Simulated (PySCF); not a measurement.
Heteroatom series: benzo-fused heterole. Gas-phase values, no solvent. Strings in code marks are SMILES.

The four lowest singlet excitations (Tamm–Dancoff). Computed with PySCF with ωB97X-D3(BJ)/def2-TZVP // PBE0-D3(BJ)/def2-SVP. Excitations are Tamm–Dancoff values on a coarser integration grid. The basis has no diffuse functions, so Rydberg states are missing or too high.

```
state  energy (eV)  wavelength (nm)  oscillator strength
-----  -----------  ---------------  -------------------
S1            3.75              330                0.035
S2            4.32              287                0.000
S3            4.83              256                0.019
S4            5.26              236                0.000
```

Identify which member gives these states.
A. `CC1(C)C=Cc2ccccc21`
B. `Cn1ccc2ccccc21`
C. `C1=Cc2ccccc2C1`
D. `[CH]1=Cc2cccc[c]2[GaH]1`

D, `[CH]1=Cc2cccc[c]2[GaH]1`
